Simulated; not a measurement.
Computed with an electronic-structure code on PBE0-D4/def2-TZVP structures; ΔE is electronic, products minus reactants. CBS: MP2 limit from def2 TZ/QZ plus the TZ coupled-cluster correction, frozen cores. This one scheme is used for every species. Functionals use def2-TZVPP. B3LYP here is the variant with VWN-RPA as its local correlation; programs differ in this. For Br outer-core shells are correlated without core-valence functions, which leaves a few kJ/mol of doubt a bond. Scalar relativity is left out up to krypton. Each species was taken in one conformer, which may not be the lowest.

Consider the formal exchange of groups at the Si–O bond: `O=CO[SiH](F)Br` + `CC` → `CC[SiH](F)Br` + `O=CO`.

```
             level  ΔE (kcal/mol)
         r2SCAN-D4           20.1
           PBE0-D4           18.1
          B3LYP-D4           20.6
           ωB97X-V           19.9
           ωB97M-V           19.9
            B2PLYP           21.0
     HF/def2-TZVPP           23.8
CCSD(T)/def2-TZVPP           20.7
```

Problem. What does CCSD(T)/CBS give? (Best estimate.)

Solution. Computed: +20.7 kcal/mol. The listed levels differ from it by -0.6, -2.6, -0.1, -0.8, -0.8, 0.3, 3.1, 0.0 kcal/mol.

Largest T1 diagnostic among the species: 0.016.

From PBE to PBE0 (25 % exact exchange), in def2-TZVPP and without D4, ΔE moves by +1.0 kcal/mol. In def2-TZVPP, CCSD(T) changes the Hartree–Fock value by −3.1 kcal/mol (the triples alone add −0.4 kcal/mol) and MP2 changes it by −3.1 kcal/mol.

CCSD(T)/CBS has its own doubt, a few kJ/mol and more with outer-core shells, so smaller differences from it don't rank the levels.

Wall times of runs on species here (5 to 11 atoms): B97M-V/def2-TZVPP single point (2 runs), 1.8 to 3.7 s each on 2 threads; r2SCAN-D4/def2-TZVPP single point (4 runs), 1.1 to 8.6 s each on 2 to 4 threads; wB97M-V/def2-TZVPP single point (4 runs), 3.8 to 22 s each on 2 to 4 threads; PBE0-D4/def2-TZVP vibrational analysis (2 runs), 20 to 51 s each on 2 threads. They ran on various AMD EPYC and Arm Neoverse processors (where recorded). Some hosts were shared, so the times are rough. The program was a development build.
